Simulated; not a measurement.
Problem. The table gives one normalised radial function P(r) = r R(r) (large component) of Ra4+ in [Hg] 6p4 (r in bohr). Calculated with a radial shooting solver on a logarithmic mesh with Libxc functionals: Dirac Kohn-Sham, PBE, spin-unpolarised, spherical densities, point nucleus; open shells are shared between the two j in proportion to 2j + 1.

r,P
0.002498,0.0947
0.003878,0.1123
0.006022,0.1185
0.009426,0.0966
0.01464,0.0292
0.02291,-0.0849
0.03557,-0.1762
0.05523,-0.1087
0.08644,0.1534
0.1342,0.2200
0.2084,-0.2007
0.3262,-0.2499
0.5065,0.4332
0.7927,0.1825
1.231,-0.8117
1.911,-0.7823
2.991,-0.1990
4.644,-0.0117

Which n and l does it have? It may be an empty orbital.

Solution. n = 6, l = 0: the number of nodes gives n - l - 1 = 5, the rise at small r points to l (this Dirac orbital starts as r^gamma with gamma = sqrt((l + 1)^2 - (Z/c)^2) = 0.77; the j = 1/2 orbital of l + 1 starts with the same power, but with a smaller coefficient, and then steepens), and the extent must fit the shell. The curve is that of 6s1/2. 6s1/2: eigenvalue -69.845 eV, 5 radial nodes at r = 0.0166, 0.0679, 0.174, 0.387, 0.857 bohr, <r> = 1.62 bohr, 90 % of the charge inside 2.30 bohr.

Run time: the calculation behind this took 0.22 s of wall time on one thread (processor not recorded).
